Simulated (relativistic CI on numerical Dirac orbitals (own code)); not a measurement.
## Cm LXXXV: sensitivity of the levels to the model

Base calculation: Dirac-Coulomb-Breit CI, orbitals from a KLI potential per configuration, model QED (radiative potential, 1s self-energy scaled to tabulated hydrogen-like ionisation energies), unscaled Slater integrals.

CI space (outside the closed core [Ne]): 3s2, 3s.3p, 3p2, 3s.3d, 3d2, 3p.3d, 3p.4s, 3d.4s, 3s.4s, 3s.4p, 3s.4d, 3s.4f, 3s.5s, 3s.5p, 4s2, 3s.5d. Levels of other configurations are missing.

Variants: (1) QED terms removed. Shifts of the energy above 3s2 1S_0, in eV, for the lowest level and the first level of each name with at least 55 % of one term (blank where a level changes its place among those of its configuration and J or its character, or is not in the variant):

```tsv
Level	Base	Δ(1)
3s2 1S_0	0.00	0.00
3s.3p 3P°_0	218.00	+11.77
3s.3p 3P°_1	241.51	+11.79
3p2 3P_0	515.43	+23.56
3s.3p 3P°_2	1544.05	+11.54
3s.3p 1P°_1	1596.27	+11.60
3p2 3P_1	1820.04	+23.38
3s.3d 3D_1	1840.84	+14.72
3p.3d 3F°_2	2073.11	+26.56
3s.3d 3D_3	2115.38	+14.02
3s.3d 1D_2	2138.86	+14.17
3p2 3P_2	3155.03	+23.24
3p2 1S_0	3183.00	+23.26
3p.3d 3P°_0	3434.69	+26.34
```

At this charge energies of transitions that change n are usually good to better than 1 %, and those within a shell (Δn = 0) to a few per cent.

Ionisation energy from the two ground configurations alone: base 13355.4 eV; QED terms removed 13369.9 eV. The NIST ASD value (theoretical) is 13350 eV.

LS names give the leading component of a level, which can be under half, so a name can repeat, a term be missing and a line seem to break the LS rules.

Time and hardware: of two timed runs behind this, the shorter needed 0.31 s of wall time and the longer 0.69 s, on one thread (processor not recorded).
